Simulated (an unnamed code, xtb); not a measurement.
Bond length: GFN2-xTB against PBE0 for 6 species with C–Si bonds (Å; each level at its own relaxed geometries; xtb for GFN2-xTB; the unnamed code for the rest; where no basis is named, def2-TZVP; DFT functionals carry a dispersion term only where D3 is named).

| species | quantity | GFN2-xTB |
|---|---|---|
| SiH2(Me)2 (SMILES C[SiH2]C), singlet | mean C–Si bond | 1.899 |
| Si(Me)4 (SMILES C[Si](C)(C)C), singlet | mean C–Si bond | 1.909 |
| Si(Me)2Cl2 (SMILES C[Si](C)(Cl)Cl), singlet | mean C–Si bond | 1.901 |
| SiH(Me)3 (SMILES C[SiH](C)C), singlet | mean C–Si bond | 1.903 |
| Si(Me)3(OH) (SMILES C[Si](C)(C)O), singlet | mean C–Si bond | 1.904 |
| Si(Me)2 (SMILES C[Si]C), singlet | mean C–Si bond | 1.926 |

In which direction, and by how much, should these GFN2-xTB values differ from PBE0?

Over these rows GFN2-xTB lies above PBE0 in 6 and below it in 0. Mean signed difference +0.033 Å (median +0.030), mean absolute 0.033 Å. Range: +0.026 (SiH2(Me)2 (SMILES C[SiH2]C), singlet) to +0.050 (Si(Me)2Cl2 (SMILES C[Si](C)(Cl)Cl), singlet); nearest: SiH2(Me)2 (SMILES C[SiH2]C), singlet.

| species | quantity | GFN2-xTB | PBE | PBE0 | GFN2-xTB − PBE0 |
|---|---|---|---|---|---|
| SiH2(Me)2 (SMILES C[SiH2]C), singlet | mean C–Si bond | 1.899 | 1.884 | 1.873 | +0.026 |
| SiH(Me)3 (SMILES C[SiH](C)C), singlet | mean C–Si bond | 1.903 | 1.886 | 1.875 | +0.029 |
| Si(Me)2 (SMILES C[Si]C), singlet | mean C–Si bond | 1.926 | 1.910 | 1.897 | +0.029 |
| Si(Me)4 (SMILES C[Si](C)(C)C), singlet | mean C–Si bond | 1.909 | 1.889 | 1.878 | +0.031 |
| Si(Me)3(OH) (SMILES C[Si](C)(C)O), singlet | mean C–Si bond | 1.904 | 1.880 | 1.869 | +0.036 |
| Si(Me)2Cl2 (SMILES C[Si](C)(Cl)Cl), singlet | mean C–Si bond | 1.901 | 1.864 | 1.852 | +0.050 |

PBE0 is itself an approximate functional, so these are differences between two approximations. How the rows were picked: each rests on the lowest structure that PBE0 found for a species, here main-group singlets alone whose bonds of this kind lie within 0.06 Å of each other, and only if it has the bonds drawn (isomer and cluster sets apart). 6 such values of this class stand on points that pass the checks (modes over 15 cm⁻¹, clear bonding, no singlet with degenerate open orbitals and, where defined, T1 under 0.022 for singlets or 0.03 for open shells and <S²> within 0.1 of the pure value); species with a large T1 in CCSD(T) are not taken. For 6 of them GFN2-xTB reaches like points (same bonds, angles within 12°, torsions within 30°, angle sums at three-coordinate atoms within 8°) that pass too. All of them are shown. Differences are taken before rounding.
